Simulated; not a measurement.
All-electron atom: Zn3+ in [Ar] 3d9.

Method: scalar-relativistic Kohn-Sham, LDA (Slater exchange, Perdew-Zunger correlation), spin-polarised, spherical densities, finite nucleus; open shells are filled with parallel spins first; Fermi nuclear charge, rms radius 3.9283 fm; computed with a radial shooting solver on a logarithmic mesh with Libxc functionals.

Energy parts (eV):
part                       energy
total                  -48728.806
kinetic                 49487.470
electron-nucleus      -116378.396
Hartree                 20001.830
exchange-correlation    -1839.709

Orbitals (lengths in bohr, moments of r in powers of bohr; <r^-3> diverges for s and p1/2):
| orbital | occ. | eigenvalue (eV) | <1/r> | <r^4> | <r^-3> |
|---|---|---|---|---|---|
| 1s up | 1 | -9549.749 | 30.18 | 0.00002998 | - |
| 1s down | 1 | -9549.739 | 30.18 | 0.00002998 | - |
| 2s up | 1 | -1199.135 | 6.573 | 0.006376 | - |
| 2s down | 1 | -1198.435 | 6.575 | 0.006367 | - |
| 2p up | 3 | -1046.338 | 6.456 | 0.004713 | 793.2 |
| 2p down | 3 | -1045.799 | 6.458 | 0.004704 | 793.7 |
| 3s up | 1 | -171.0875 | 2.099 | 0.4579 | - |
| 3s down | 1 | -169.9075 | 2.096 | 0.4603 | - |
| 3p up | 3 | -125.5317 | 1.952 | 0.6043 | 105.0 |
| 3p down | 3 | -124.3802 | 1.949 | 0.6096 | 104.6 |
| 3d up | 5 | -51.5834 | 1.605 | 1.715 | 10.52 |
| 3d down | 4 | -50.4957 | 1.597 | 1.785 | 10.43 |
| 4s up | 0 | -35.8161 | 0.6637 | 29.96 | - |
| 4s down | 0 | -35.5187 | 0.6597 | 30.59 | - |
| 4p up | 0 | -26.7107 | 0.5680 | 55.44 | 10.22 |
| 4p down | 0 | -26.4932 | 0.5640 | 56.80 | 10.04 |
| 4d up | 0 | -14.8309 | 0.4000 | 250.2 | 0.8449 |
| 4d down | 0 | -14.7301 | 0.3975 | 257.5 | 0.8403 |
| 4f up | 0 | -8.2696 | 0.2191 | 1495 | 0.01790 |
| 4f down | 0 | -8.2580 | 0.2183 | 1508 | 0.01763 |

The highest occupied level is 3d down at -50.496 eV. The electron density at the nucleus is 2.519e+04 e/bohr^3 (large components only). The density falls to 0.001 e/bohr^3 at r = 2.61 bohr.

The run behind this took 0.09 s of wall time on one thread (processor not recorded).
